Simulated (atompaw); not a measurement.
**Pseudopotential generation for berkelium: PAW (atompaw), PBEsol, scalar-relativistic.**

```
Element                 : berkelium
Generator               : atompaw 4.2.0.5
Type                    : PAW
Functional              : PBEsol
Relativity              : scalar-relativistic
Frozen core             : [Xe] 4f14 5d10
Valence charge          : 19
Reference configuration : 5f9 6s2 6p6 6d0 7s2 7p0
Partial waves           : 6s (bound); 7s (bound); 6p (bound); 7p (bound, empty); 6d (bound, empty); 6d channel at 0.3 Ry; 5f (bound); 5f channel at 0.1 Ry
Local potential         : troulliermartins scheme with l = 4 at 0 Ry, radius 2.25 bohr
Core correction         : smooth core density matched at 2.90 bohr
Augmentation charge     : sinc compensation charge, radius 2.65 bohr; PAW radius 3.00 bohr; waves and projectors: bloechl
```

All-electron outer shells of the reference configuration (PBEsol, scalar-relativistic, ld1.x):

| shell | level (eV) | outermost node (bohr) | outermost maximum (bohr) |
| --- | --- | --- | --- |
| 5p | -252.26 | 0.37 | 0.64 |
| 5d | -121.33 | 0.39 | 0.71 |
| 6s | -54.53 | 0.70 | 1.21 |
| 6p | -23.78 | 0.80 | 1.47 |
| 7s | -3.97 | 1.59 | 3.32 |
| 5f | -3.60 | 0.39 | 0.89 |
| 6d | -0.92 | 0.96 | 2.43 |
| 7p | -0.86 | 2.08 | 5.02 |

Task: Estimate the cutoffs (Ry, on a coarse ladder) from which the occupation-weighted sum of valence levels, in a spherical-Bessel basis at the reference potential, stays within 10 and 1 mRy of its value at 400 Ry.

Result: 45 Ry and 60 Ry.

Task: What does a ghost test show?

Result: No extra level below or beside the all-electron valence levels (s, p, d, f tested).

Task: Is the overlap operator S = 1 + Σ q|β⟩⟨β| positive definite (Bessel basis up to 400 Ry)?

Result: Barely: its lowest eigenvalue is 0.004 (d channel).

Cost: the atompaw run behind this took 21 s (wall time) on one thread (processor not recorded).
